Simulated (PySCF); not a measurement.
A GIAO shielding run with PySCF 2.14 (density fitting, non-relativistic, gas phase) on SMILES C(C=C)([SiH3])([SiH3])CCF, C5H13FSi2:

```
$ OMP_NUM_THREADS=1 python probes_run.py task.json out

{"job": {"kind": "nmr", "xc": "PBE0", "basis": "pcSseg-1"}, "charge": 0, "multiplicity": 1}
C     -1.354291    -0.082472    -2.029562
C     -0.844933    -0.641566    -0.944080
C     -0.233314     0.062992     0.219373
Si    -1.668845     0.348459     1.463220
Si     0.573004     1.738707    -0.259411
C      0.793209    -0.859157     0.887964
C      1.989828    -1.168782    -0.000186
F      2.840807    -0.088289    -0.060721
H     -1.337930     0.982995    -2.184431
H     -1.810384    -0.671709    -2.807729
H     -0.898306    -1.722540    -0.844337
H     -2.683484     1.198203     0.847654
H     -1.141256     0.955259     2.686766
H     -2.261804    -0.949856     1.801578
H      1.321622     1.603174    -1.506148
H      1.426662     2.168323     0.845642
H     -0.477792     2.746208    -0.446057
H      0.327435    -1.813491     1.152969
H      1.166019    -0.405590     1.808899
H      1.683039    -1.383178    -1.028828
H      2.581794    -2.000745     0.396953
```

Hardware: 1 thread of an Arm Neoverse N1, shared host. The job also computes population analyses, field gradients.

**Question.** How large is the calculation?

**Answer.** 80 electrons, 215 basis functions and 1160 auxiliary functions.

**Question.** How long does it take, and how much memory does it need?

**Answer.** 87 s of wall time, with 13 SCF cycles and 4 response iterations; peak memory 0.89 GiB. Times on a shared host scatter by some tens of per cent.
